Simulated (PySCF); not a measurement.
BeF2, charge +2, triplet, geometry from GFN2-xTB of the parent state (such geometries of metal compounds can be far from the true shape) (a state made from the parent by changing its charge; the spin is typed, not shown lowest); PySCF with PBE0/def2-SVP.

PySCF was given this input:
```python
from pyscf import gto, scf, dft

mol = gto.Mole()
mol.atom = '''
    Be   -0.339317    0.411648   -0.785510
    F     1.035833   -0.108835   -0.249415
    F    -0.885025   -0.074120    0.598531
'''
mol.basis = 'def2-svp'
mol.charge = 2
mol.spin = 2
mol.verbose = 5
mol.build()

mf = dft.ROKS(mol)
mf.xc = 'pbe0'
mf.kernel()
```

The log (banner, timings and long lists left out):

```
PySCF version 2.14.0

[INPUT] verbose = 5
[INPUT] max_memory = 4000
[INPUT] num. atoms = 3
[INPUT] num. electrons = 20
[INPUT] charge = 2
[INPUT] spin (= nelec alpha-beta = 2S) = 2
[INPUT] symmetry False subgroup None
[INPUT] Mole.unit = angstrom
[INPUT] Symbol           X                Y                Z      unit          X                Y                Z       unit  Magmom
[...]
[INPUT] ---------------- BASIS SET ----------------
[INPUT] l, kappa, [nprim/nctr], expnt,             c_1 c_2 ...
[INPUT] F
[...]
                                435.4193912       -0.039904258866
                                98.843328866      -0.17912768038
                                27.485198001      -0.46758090825
                                8.5405498171      -0.4465313102
[...]
                                4.9872339257      -0.23754317067
                                1.3491613954      -0.51287353587
[...]
[INPUT] Be
[...]
                                77.511037595      0.041190068062
                                17.552481693      0.17913378108
                                4.8028940596      0.44736716455
                                1.4516214316      0.4200958192
[...]
                                0.71695694366     -0.16877854032
                                0.1954193286      -0.51403419628
[...]
nuclear repulsion = 44.7562957692369
number of shells = 17
number of NR pGTOs = 67
number of NR cGTOs = 37
basis = def2-svp
ecp = {}

******** <class 'pyscf.dft.roks.ROKS'> ********
method = ROKS
initial guess = minao
damping factor = 0
level_shift factor = 0
DIIS = <class 'pyscf.scf.diis.CDIIS'>
diis_start_cycle = 1
diis_space = 8
diis_damp = 0
SCF conv_tol = 1e-09
SCF conv_tol_grad = None
SCF max_cycles = 50
direct_scf = True
direct_scf_tol = 1e-13
num. doubly occ = 9  num. singly occ = 2
XC library pyscf.dft.libxc version 7.1.2
    S. Lehtola, C. Steigemann, M. J. T. Oliveira, and M. A. L. Marques,  SoftwareX 7, 1–5 (2018)
XC functionals = pbe0
    C. Adamo and V. Barone,  J. Chem. Phys. 110, 6158 (1999)
    M. Ernzerhof and G. E. Scuseria,  J. Chem. Phys. 110, 5029 (1999)
radial grids:
    Treutler-Ahlrichs [JCP 102, 346 (1995); DOI:10.1063/1.469408] (M4) radial grids

becke partition: Becke, JCP 88, 2547 (1988); DOI:10.1063/1.454033
pruning grids: <function nwchem_prune>
grids dens level: 3
symmetrized grids: False
atomic radii adjust function: <function treutler_atomic_radii_adjust>
small_rho_cutoff = 0
Set gradient conv threshold to 3.16228e-05
atom Be rad-grids = 75, ang-grids = [ 50  50  50  50  50  50  50  50  50  50  50  50  50  50  50  50  50  50
  50  50  50  50  50  50  86  86  86  86  86  86  86  86  86  86 266 266
 266 266 266 266 302 302 302 302 302 302 302 302 302 302 302 302 302 302
 302 302 302 302 302 302 302 266 266 266 266 266 266 266 266 266 266 266
 266 266 266]
atom F rad-grids = 75, ang-grids = [ 50  50  50  50  50  50  50  50  50  50  50  50  50  50  50  50  50  50
  50  50  50  50  86  86  86  86  86  86  86  86  86 266 266 266 266 266
 266 302 302 302 302 302 302 302 302 302 302 302 302 302 302 302 302 302
 302 302 266 266 266 266 266 266 266 266 266 266 266 266 266 266 266 266
 266 266 266]
tot_boxes 1320, boxes in each direction [10  8  9]
Padding 2 grids
tot grids = 42248
nelec by numeric integration = [10.98486573 10.98486573]
E1 = -385.4163628401222  E2 = 126.66194154626291  Ecoul = 149.9141654564966  Exc = -23.252223910233678
init E= -213.998125524622
cond(S) = 60.473774560941486
[...]
                  Roothaan           | alpha              | beta
  Highest 2-occ = -0.546340855083012 | -0.546340855083009 | -0.546340855083009
  Lowest 0-occ =  -0.153026442289764 | -0.153026442289764 | -0.153026442289764
  1-occ =         -0.512048530375107 | -0.512048530375108 | -0.512048530375108
  1-occ =         -0.476968195393839 | -0.476968195393834 | -0.476968195393834
  Roothaan mo_energy =
[-2.49381777e+01 -2.49380563e+01 -4.09201114e+00 -1.32555832e+00
 -1.26760943e+00 -6.14599748e-01 -5.55924763e-01 -5.50362930e-01
 -5.46340855e-01 -5.12048530e-01 -4.76968195e-01 -1.53026442e-01
 -1.49922509e-02  3.63996027e-02  6.28000154e-02  1.37715145e-01
  1.98433305e-01  2.65647048e-01  3.51267321e-01  9.78254659e-01
  1.09611344e+00  1.12068430e+00  1.12184478e+00  1.20644978e+00
  1.27146660e+00  1.49042814e+00  1.61545973e+00  2.93552481e+00
  2.93939048e+00  2.94989622e+00  2.95470149e+00  2.95565146e+00
  2.96113166e+00  2.97247955e+00  3.00258603e+00  3.03300964e+00
  3.09611927e+00]
nelec by numeric integration = [11.00004914  9.00002856]
E1 = -369.8554863037213  E2 = 112.34075299122954  Ecoul = 134.807537265355  Exc = -22.46678427412546
cycle= 1 E= -212.758437543255  delta_E= 1.24  |g|= 0.405  |ddm|= 1.44
[...]
                  Roothaan           | alpha              | beta
  Highest 2-occ =  -1.20984178116719 |  -1.24951403198261 |  -1.13630122586158
  Lowest 0-occ =  -0.668898877626325 | -0.670135943405912 | -0.667661811862656
  1-occ =          -1.15479043940403 |  -1.26056728106202 |  -1.04265591972224
  1-occ =          -1.12739815014023 |   -1.2365094630178 |  -1.01041549111542
  Roothaan mo_energy =
[-25.72425907 -25.72397159  -4.96067877  -1.98553598  -1.9428449
  -1.27792492  -1.23339385  -1.22383548  -1.20984178  -1.15479044
  -1.12739815  -0.66889888  -0.58743816  -0.50260858  -0.41562281
  -0.27998535  -0.25525151  -0.24496315  -0.2369356    0.36237518
   0.49913133   0.52238363   0.5926543    0.67981286   0.68431495
   0.8474132    0.96381117   2.27539549   2.28275297   2.29135846
   2.29269524   2.29625509   2.30061676   2.31501099   2.34315043
   2.36651004   2.43488336]
nelec by numeric integration = [11.00005407  9.00003062]
E1 = -372.5522270143415  E2 = 115.01511312037144  Ecoul = 137.8713463620467  Exc = -22.85623324167526
cycle= 2 E= -212.780818124733  delta_E= -0.0224  |g|= 0.278  |ddm|= 0.302
[...]
                  Roothaan           | alpha              | beta
[...]
nelec by numeric integration = [11.00005234  9.00002967]
E1 = -371.39368380331103  E2 = 113.84293768761962  Ecoul = 136.51987127938295  Exc = -22.676933591763326
cycle= 7 E= -212.794450346454  delta_E= -6.28e-07  |g|= 0.000309  |ddm|= 0.00132
[...]
                  Roothaan           | alpha              | beta
  Highest 2-occ =  -1.14572370052321 |  -1.18679841850221 |  -1.07200169508887
  Lowest 0-occ =  -0.649482419270058 | -0.650670059534556 | -0.648297980505766
  1-occ =          -1.08452863833054 |    -1.194760655543 | -0.974252709854476
  1-occ =          -1.05404648852729 |  -1.16891529842305 | -0.939146243156877
  Roothaan mo_energy =
[-25.56441227 -25.5643859   -4.92136726  -1.91656174  -1.87402072
  -1.21869711  -1.17088939  -1.15920206  -1.1457237   -1.08452864
  -1.05404649  -0.64948242  -0.56293268  -0.475946    -0.38697188
  -0.26188681  -0.24112836  -0.23101065  -0.21695652   0.41189618
   0.54403117   0.56436103   0.62203204   0.71354889   0.72122581
   0.89657886   1.01726731   2.33112817   2.33815887   2.34684229
   2.34824097   2.35127395   2.35578976   2.37016057   2.3992169
   2.42329922   2.49106345]
nelec by numeric integration = [11.00005234  9.00002969]
E1 = -371.39352877882305  E2 = 113.84278162189815  Ecoul = 136.51969271119816  Exc = -22.6769110893
cycle= 8 E= -212.794451387688  delta_E= -1.04e-06  |g|= 0.000464  |ddm|= 0.00162
[...]
                  Roothaan           | alpha              | beta
  Highest 2-occ =  -1.14573452452675 |  -1.18680523833667 |  -1.07200734411855
  Lowest 0-occ =  -0.649483788668831 | -0.650669677313755 | -0.648297682004782
  1-occ =          -1.08451036593734 |  -1.19476645776252 | -0.974261778082496
  1-occ =          -1.05403634866604 |  -1.16892174419527 | -0.939155387139718
  Roothaan mo_energy =
[-25.56440592 -25.56437516  -4.92137709  -1.91655852  -1.87401634
  -1.21869492  -1.17088576  -1.1592024   -1.14573452  -1.08451037
  -1.05403635  -0.64948379  -0.5629337   -0.47594645  -0.38697253
  -0.26188675  -0.24112812  -0.23101089  -0.21695712   0.41189735
   0.54403327   0.56436321   0.62203541   0.71355237   0.72122978
   0.8965817    1.01726801   2.33113212   2.33816244   2.34684562
   2.34824487   2.35127737   2.35579326   2.3701643    2.39922016
   2.4233027    2.49106689]
nelec by numeric integration = [11.00005234  9.00002964]
E1 = -371.3933918818603  E2 = 113.84264640445818  Ecoul = 136.5195310952837  Exc = -22.67688469082552
cycle= 9 E= -212.794449708165  delta_E= 1.68e-06  |g|= 0.000144  |ddm|= 0.00401
[...]
                  Roothaan           | alpha              | beta
  Highest 2-occ =  -1.14573331688809 |  -1.18681125261825 |  -1.07201390517657
  Lowest 0-occ =  -0.649483382954242 | -0.650669328335882 | -0.648297476306306
  1-occ =           -1.0845163639025 |  -1.19477313142275 | -0.974268055947918
  1-occ =          -1.05404165812373 |  -1.16892874141421 | -0.939162302105251
  Roothaan mo_energy =
[-25.56440338 -25.56438821  -4.92137632  -1.91656162  -1.87401978
  -1.21869597  -1.17088903  -1.15920617  -1.14573332  -1.08451636
  -1.05404166  -0.64948338  -0.56293454  -0.47594595  -0.38697354
  -0.26188733  -0.24112917  -0.23101113  -0.21695784   0.41189617
   0.54403131   0.5643612    0.62203181   0.71354874   0.72122787
   0.89657972   1.01726658   2.33112729   2.33815898   2.34684247
   2.34824352   2.3512757    2.35579162   2.37016099   2.39921618
   2.42329934   2.49106308]
nelec by numeric integration = [11.00005234  9.00002964]
E1 = -371.3934569525361  E2 = 113.84271147379422  Ecoul = 136.5196071898045  Exc = -22.67689571601028
cycle= 10 E= -212.794449709505  delta_E= -1.34e-09  |g|= 8.24e-06  |ddm|= 0.000231
[...]
                  Roothaan           | alpha              | beta
  Highest 2-occ =   -1.1457321476646 |  -1.18680835620195 |  -1.07201085984049
  Lowest 0-occ =  -0.649483445923817 | -0.650669370210252 | -0.648297613453949
  1-occ =          -1.08451767609223 |  -1.19476983743441 | -0.974264700060353
  1-occ =          -1.05404229993477 |  -1.16892545729547 | -0.939158797280095
  Roothaan mo_energy =
[-25.5644032  -25.56438941  -4.92137725  -1.91656162  -1.87401984
  -1.21869538  -1.1708891   -1.15920663  -1.14573215  -1.08451768
  -1.0540423   -0.64948345  -0.56293482  -0.47594592  -0.38697361
  -0.2618874   -0.24112925  -0.23101113  -0.21695796   0.41189661
   0.54403135   0.56436128   0.62203148   0.71354839   0.72122806
   0.89657967   1.01726675   2.33112663   2.33815876   2.34684255
   2.34824407   2.35127633   2.35579224   2.37016088   2.39921578
   2.42329917   2.4910626 ]
nelec by numeric integration = [11.00005234  9.00002964]
E1 = -371.39346177516273  E2 = 113.84271629636055  Ecoul = 136.51961294444257  Exc = -22.676896648082014
cycle= 11 E= -212.794449709565  delta_E= -6.03e-11  |g|= 1.31e-06  |ddm|= 2.2e-05
[...]
                  Roothaan           | alpha              | beta
  Highest 2-occ =  -1.14573236578411 |  -1.18680813669574 |  -1.07201065645656
  Lowest 0-occ =  -0.649483415375201 | -0.650669277040338 | -0.648297553709968
  1-occ =            -1.084517040521 |   -1.1947696111437 | -0.974264475332431
  1-occ =           -1.0540418755284 |  -1.16892522996496 | -0.939158533062018
  Roothaan mo_energy =
[-25.56440331 -25.56438825  -4.92137728  -1.91656139  -1.87401961
  -1.21869512  -1.17088883  -1.15920658  -1.14573237  -1.08451704
  -1.05404188  -0.64948342  -0.56293476  -0.4759459   -0.38697353
  -0.26188734  -0.24112917  -0.2310111   -0.21695789   0.41189685
   0.54403151   0.56436142   0.62203164   0.71354855   0.72122823
   0.8965798    1.01726694   2.33112679   2.33815895   2.34684277
   2.34824434   2.3512766    2.35579252   2.37016109   2.39921594
   2.42329938   2.49106276]
nelec by numeric integration = [11.00005234  9.00002964]
E1 = -371.39345563639284  E2 = 113.84271015761715  Ecoul = 136.51960588191807  Exc = -22.676895724300927
Extra cycle  E= -212.794449709539  delta_E= 2.65e-11  |g|= 1.05e-05  |ddm|= 6.59e-06
converged SCF energy = -212.794449709539
```
